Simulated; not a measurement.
Basis-set series for C3H4IIn, SMILES `C#[C][In]([CH3])[I]`. Total charge 0; spin multiplicity 1. In, I: def2 effective core potential. All single points use the PBE0-D4/def2-TZVP geometry.

```
atom   x (Å)   y (Å)   z (Å)
  C1  -1.782  -2.464  -0.151
  C2  -1.245  -1.398   0.044
 In3  -0.301   0.430   0.366
  C4   1.576   1.105  -0.382
  I5  -1.688   2.078   1.942
  H6  -2.262  -3.401  -0.318
  H7   1.585   2.193  -0.414
  H8   2.365   0.762   0.289
  H9   1.754   0.696  -1.376
```

| functional | basis | functions | energy (Eh) | HOMO (eV) | LUMO (eV) |
| --- | --- | --- | --- | --- | --- |
| PBE0-D4 | def2-SVP | 114 | -604.32233 | -7.21 | -1.75 |
| PBE0-D4 | def2-QZVPP | 455 | -604.48158 | -7.31 | -1.81 |
| ωB97M-V | def2-SVP | 114 | -604.32282 | -9.31 | -0.12 |
| ωB97M-V | def2-QZVPP | 455 | -604.48875 | -9.43 | -0.24 |

Problem. Give the rows for def2-TZVPP. (Best estimate.)

Solution. The program gave:
```
functional       basis  functions  energy (Eh)  HOMO (eV)  LUMO (eV)
   PBE0-D4  def2-TZVPP        249   -604.47243      -7.30      -1.80
   ωB97M-V  def2-TZVPP        249   -604.48016      -9.42      -0.21
```

Wall-clock times of runs on this molecule (9 atoms): PBE0-D4/def2-SVP single point, 1.5 s; PBE0-D4/def2-QZVPP single point, 8.5 s; wB97M-V/def2-TZVPP single point, 14 s; PBE0-D4/def2-TZVP vibrational analysis, 2.9 min. They ran on 4 threads of Arm Neoverse V2. The hosts were shared, so the times are rough. The program was a development build.
